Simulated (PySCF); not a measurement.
OZr (SMILES [O]=[Zr]), singlet, geometry from GFN2-xTB (such geometries of metal compounds can be far from the true shape) (core potentials on Zr).

Here is a job for PySCF.
```python
from pyscf import gto, scf, dft

mol = gto.M(
    atom='''
Zr   -0.00000000   -0.00000000   -0.29196683
O     0.00000000    0.00000000    1.45983413
''',
    basis='def2-sv(p)',
    ecp={'Zr': 'def2-sv(p)'},
    verbose=5,
)

mf = dft.RKS(mol)
mf.xc = 'lda,vwn'
mf = mf.density_fit(auxbasis='def2-universal-jkfit')
mf.kernel()
```

Task: Give the Mulliken (on the basis functions themselves) charges in atom order at the level DF-SVWN5/def2-SV(P) (PySCF).

Result: Zr1 0.32, O2 -0.32

Task: Estimate the HOMO energy that DF-SVWN5/def2-SV(P) returns for this input.

Result: -4.77 eV

Task: What is the computed dipole moment (DF-SVWN5/def2-SV(P))?

Result: 2.75 D

Task: What is the computed HOMO-LUMO gap (DF-SVWN5/def2-SV(P))?

Result: 0.25 eV

Task: Give the number of basis functions at the level DF-SVWN5/def2-SV(P).

Result: 38

Task: Give the nuclear repulsion energy at the level DF-SVWN5/def2-SV(P).

Result: 28.9993 Eh
